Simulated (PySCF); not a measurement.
Ga2(mu-OMe)2(H)4 (C2H10Ga2O2), SMILES C[O][GaH2].C[O][GaH2] (of the two monomers; the molecule is their bridged dimer), neutral, multiplicity 1. Atoms are numbered in the order given.

```xyz
16

Ga     1.4744    -0.2789     0.0746
Ga    -1.4723     0.2738    -0.1201
O      0.2483     1.2365    -0.2488
C      0.4564     2.5382     0.2879
H      1.3354     2.5480     0.9688
H      0.6349     3.2718    -0.5279
H     -0.4292     2.8703     0.8727
H      2.1925     0.0158     1.4465
H      2.0856    -0.8290    -1.2707
O     -0.2510    -1.2213     0.3331
C     -0.4617    -2.5292    -0.1880
H     -1.4657    -2.8993     0.1085
H     -0.3914    -2.5549    -1.2994
H      0.2928    -3.2300     0.2274
H     -2.2032     0.8401     1.1564
H     -2.0650    -0.0508    -1.5447
```

The structure is a stationary point at PBE-D3(BJ)/def2-SVP. The isomer is the one that the SMILES or the coordinates give; other isomers of the formula were not compared.

Computed with PBE-D3(BJ)/def2-SVP run with PySCF.

Frequencies are harmonic and unscaled.

A small imaginary wavenumber (i) marks a very flat motion, where grid noise or a shallow saddle decides the sign.

```
mode  ν (cm⁻¹)  IR (km/mol)  moving atoms (share of kinetic energy)
----  --------  -----------  --------------------------------------
1          13i          0.0                                  H 98 %
2           40          2.3                 C 50 %, H 25 %, Ga 20 %
3           81          0.0                                  H 99 %
4          148          0.7          O 53 %, H 25 %, C 13 %, Ga 9 %
5          156          3.8          O 47 %, H 30 %, C 14 %, Ga 9 %
6          162          0.1                 C 54 %, H 30 %, Ga 16 %
7          184          0.0                 C 41 %, Ga 34 %, H 24 %
8          215          0.0          Ga 68 %, C 12 %, O 11 %, H 8 %
9          365         29.3         O 43 %, Ga 24 %, C 21 %, H 11 %
10         379          0.3                 O 57 %, H 32 %, Ga 11 %
11         405          0.0          O 45 %, C 28 %, Ga 17 %, H 9 %
12         416          3.1                                  H 97 %
13         444          1.3                          H 85 %, O 13 %
14         478         11.1                          H 81 %, O 11 %
15         512        252.8                 O 68 %, H 16 %, Ga 16 %
16         527        117.7                          H 79 %, O 14 %
17         660          0.8                          H 82 %, O 17 %
18         671        313.0                                  H 95 %
19         704        206.4                                  H 97 %
20         712          0.3                                  H 97 %
21        1063        382.9                          O 49 %, C 46 %
22        1091          2.1                          O 53 %, C 41 %
23        1136          4.6                          H 75 %, C 19 %
24        1137          3.4                          H 74 %, C 19 %
25        1156          0.2                          H 73 %, C 20 %
26        1157          1.0                          H 73 %, C 20 %
27        1416          6.5                                  H 94 %
28        1418          7.0                           H 91 %, C 8 %
29        1419          1.4                                  H 92 %
30        1420          8.6                                  H 94 %
31        1420          4.3                                  H 97 %
32        1427          3.6                                  H 97 %
33        1911        155.7                                 H 100 %
34        1918          3.0                                 H 100 %
35        1920          1.7                                  H 98 %
36        1924        437.5                                  H 98 %
37        2932         96.4                                  H 97 %
38        2934         41.5                                  H 98 %
39        3018         28.0                           H 91 %, C 9 %
40        3023         15.2                          H 90 %, C 10 %
41        3024         22.9                          H 90 %, C 10 %
42        3038         17.6                          H 90 %, C 10 %
```
